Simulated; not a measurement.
M(CO)Cl with several metals: r2SCAN-D4/def2-TZVP single points on relaxed structures, gas phase. Core potentials for Ag, Au, no spin–orbit coupling. Binding counts from free atoms in the multiplicity of their measured ground term, without zero-point energy. Names give formal oxidation states. The structures are stationary points that may keep the symmetry of their start. Remarks come from the PBE and PBE0 runs and from stability tests at other levels; not every state was tested. HOMO above LUMO (over both spins in singlets and doublets, within one spin in higher multiplets; at PBE or PBE0), or a gap under 0.15 eV within one spin, warns that the state may not be the lowest or that an electron is smeared out.

```csv
species,atoms,state,geometry,HOMO (eV),LUMO (eV),gap (eV),vertical IE (eV),vertical triplet (eV),binding per atom (eV),point group (within 0.1 Å),remarks
Cu(CO)Cl (CuCClO),4,singlet,r2SCAN-D4/def2-TZVP,-7.00,-3.35,3.65,10.26,4.16,4.26,C∞v,gap within one spin near zero at PBE or PBE0 (+1 doublet)
Au(CO)Cl (AuCClO),4,singlet,PBE-D4/def2-TZVP,-7.37,-3.16,4.20,10.57,4.86,4.16,C∞v,"gap within one spin near zero at PBE or PBE0 (+1 doublet), gap within one spin near zero at PBE or PBE0 (triplet)"
```

(1) Estimate the rows for Ag(CO)Cl (AgCClO) (singlet, PBE-D4/def2-TZVP geometry).

(1) 
```tsv
species	atoms	state	geometry	HOMO (eV)	LUMO (eV)	gap (eV)	vertical IE (eV)	vertical triplet (eV)	binding per atom (eV)	point group (within 0.1 Å)	remarks
Ag(CO)Cl (AgCClO)	4	singlet	PBE-D4/def2-TZVP	-6.86	-3.46	3.40	10.16	4.48	3.95	C∞v	gap within one spin near zero at PBE or PBE0 (+1 doublet), gap within one spin near zero at PBE or PBE0 (triplet)
```

The gap (eV) runs from 3.40 (Ag(CO)Cl) to 4.20 (Au(CO)Cl). The vertical IE (eV) runs from 10.16 (Ag(CO)Cl) to 10.57 (Au(CO)Cl). The vertical triplet (eV) runs from 4.16 (Cu(CO)Cl) to 4.86 (Au(CO)Cl).

Timing: 15 of the runs behind this (inputs of 4 atoms) took 0.85 to 68 s of wall time each (median 3.7 s), on 4 threads of various Arm Neoverse and Intel Xeon processors. Of these: PBE-D4/def2-TZVP relaxation (2 runs), 3.3 to 3.7 s each; r2SCAN-D4/def2-TZVP relaxation, 8 s; r2SCAN-D4/def2-TZVP single point (9 runs), 1.3 to 68 s each. Launch command: `dft run in.yaml --threads 4 --pin off --events-out ev --progress --plain --max-ram 3916MiB`. This isn't a like-for-like benchmark. The hosts were shared, and the program was a development build.
